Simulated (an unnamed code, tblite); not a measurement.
Breaking a bond: Ge2, singlet (an excited spin state: the ground state is a triplet).

Levels: RKS-CAM-B3LYP = restricted CAM-B3LYP/cc-pVDZ (unnamed code); GFN2-xTB, 300 K electronic temperature (tblite); RHF/cc-pVDZ (unnamed code); RKS-PBE = restricted PBE/cc-pVDZ run with the unnamed code.

Energies are in eV, each relative to the lowest point of its own curve between 2.30 and 3.03 Å, where full CI is lowest.

```csv
R / Å,RKS-CAM-B3LYP,GFN2-xTB,RHF,RKS-PBE
2.30,0.056,0.005,0.048,0.135
2.35,[?],0.000,0.004,[?]
2.41,0.000,0.035,0.000,0.004
2.50,0.058,0.150,0.074,0.000
2.58,0.166,[?],0.202,0.052
2.73,[?],[?],0.547,0.247
2.84,0.735,0.938,0.855,[?]
3.03,1.248,1.464,1.442,0.824
3.24,1.831,2.037,2.111,1.267
3.51,2.545,2.694,2.708,1.805
3.85,3.332,3.347,3.064,2.384
4.23,3.849,3.836,3.254,2.890
```

Q: What belongs in the gaps?

A: 
- 2.35, RKS-CAM-B3LYP: 0.010
- 2.35, RKS-PBE: 0.055
- 2.58, GFN2-xTB: 0.297
- 2.73, RKS-CAM-B3LYP: 0.465
- 2.73, GFN2-xTB: 0.647
- 2.84, RKS-PBE: 0.441

The scan ran from 1.72 to 8.17 Å; beyond the distances shown full CI changes its symmetry label. The restricted form behind RKS-CAM-B3LYP, RHF, RKS-PBE keeps the bonding electrons paired and can't separate into open-shell fragments.
